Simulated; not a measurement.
C2H7FSSi can be A, `C[SiH](S)CF`, or B, `C[SiH2]C(F)S`.

Calculated with an electronic-structure code (gas phase, PBE0-D4/def2-TZVP geometries, no zero-point term in ΔE). CBS: MP2 limit from def2 TZ/QZ plus the TZ coupled-cluster correction, frozen cores. Functionals use def2-TZVPP. B3LYP here is the variant with VWN-RPA as its local correlation; programs differ in this. Each species was taken in one conformer, which may not be the lowest.

Task: Which isomer does CCSD(T)/CBS put lower? Give the gap. (Best estimate.)

Result: the program gave: A, by 101.4 kJ/mol.

Task: Give E(B) − E(A) in kJ/mol with CCSD(T)/def2-TZVPP, HF/def2-TZVPP, PBE0-D4, B3LYP-D4, ωB97M-V, B3LYP, r2SCAN-D4. (An estimate is asked.)

Result: the program gave: CCSD(T)/def2-TZVPP 100.3, HF/def2-TZVPP 110.2, PBE0-D4 101.2, B3LYP-D4 98.9, ωB97M-V 100.1, B3LYP 100.4, r2SCAN-D4 100.4. None reverses the order clearly.

Task: Does the order hold for the free energy at 298.15 K (harmonic terms from PBE0-D4)? (Estimate.)

Result: Computed: Yes: G(B) − G(A) = +97.5 kJ/mol, for one conformer each. Modes under 60 cm⁻¹, often nearly free rotors, make the harmonic entropy too high.

Largest T1 diagnostic: 0.012.

From r2SCAN to r2SCAN0 (25 % exact exchange), in def2-TZVPP and without D4, E(B) − E(A) moves by +3.5 kJ/mol. Leaving LDA and LC-ωPBE aside and taking each functional with its dispersion term where it has one, the values, not all of them listed here, spread over 10.3 kJ/mol, from BLYP-D4 to PBE-QIDH. LDA lies −7.1 kJ/mol from PBE without D4.

Wall times of runs on species here (12 atoms): BLYP-D4/def2-TZVPP single point (2 runs), 2.3 to 3.1 s each; B3LYP-D4/def2-TZVPP single point (2 runs), 3.4 to 5.5 s each; B97M-V/def2-TZVPP single point (2 runs), 11 to 13 s each; PBE0-D4/def2-TZVP vibrational analysis (2 runs), 3.5 to 3.7 min each. They ran on 4 threads of Arm Neoverse V2 or Intel Xeon Platinum 8559C (where recorded). Some hosts were shared, and the program was a development build.
